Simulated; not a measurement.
# Worked example: the step energy

An elementary step of C₂H₉AlS, closed shell (C₂H₇AlS ([CH3][Al]([CH3])[SH]) + H₂ → C₂H₇Al ([CH3][AlH][CH3]) + H₂S (still joined by a long Al–S bond); Al–S, H–H broken or loosened, Al–H, S–H formed or tightened). “Start” and “end” are the PBE0-D4/def2-TZVP structures reached by relaxing down either side of its saddle point, with the molecules still in contact.

Basis: def2-TZVPP and def2-QZVPP; cores frozen in the correlated methods.

Energies in eV:

| quantity | end | start |
| --- | --- | --- |
| Hartree–Fock, triple zeta (X = 3) | -19605.37044 | -19605.99446 |
| Hartree–Fock, quadruple zeta (X = 4) | -19605.98480 | -19606.61309 |
| MP2 correlation, X = 3 | -17.63271 | -17.72655 |
| MP2 correlation, X = 4 | -18.85793 | -18.98042 |
| CCSD(T) correlation, X = 3 | -20.09901 | -20.11957 |

Work out the step energy at the basis limit: extrapolate Hartree–Fock as E(X) = E∞ + A exp(−7.88 √X) and the MP2 correlation as E(X) = E∞ + B X^−2.97 (the exponents that Neese and Valeev fitted for def2-TZVPP and QZVPP), then add CCSD(T) − MP2 in triple zeta.

Each step is linear, so take the differences first (end − start): Hartree–Fock 0.62402 (X = 3) and 0.62829 (X = 4); MP2 correlation 0.09384 and 0.12249; CCSD(T) correlation 0.02056.
Two points give E∞ = E(4) + w [E(4) − E(3)], with w = 1/(exp(7.88 (2 − √3)) − 1) = 0.1377 for Hartree–Fock and w = 1/((4/3)^2.97 − 1) = 0.7407 for the correlation.
Hartree–Fock: 0.62829 + 0.1377 × 0.00427 = 0.6289 eV.
MP2 correlation: 0.12249 + 0.7407 × 0.02865 = 0.1437 eV.
CCSD(T) − MP2: 0.02056 − 0.09384 = -0.0733 eV.
Sum: 0.6289 + 0.1437 + (-0.0733) = 0.6993 eV, or 16.13 kcal/mol. Plain CCSD(T) in triple zeta gives 0.6446 eV, so the larger basis shifts the result by 0.0547 eV.

T1 diagnostic: at most 0.011.

Labels in which every atom is bracketed show which atoms are joined, not bond orders.

For scale, one of the runs: CCSD(T)/def2-TZVPP, 272 basis functions, launched by `dft run in.yaml --threads 4 --pin off --events-out ev --progress --plain --max-ram 9574MiB`. Hardware: 4 CPU threads of an Arm Neoverse V2, shared host. Wall time 2.2 min; peak host memory 6.8 GiB.
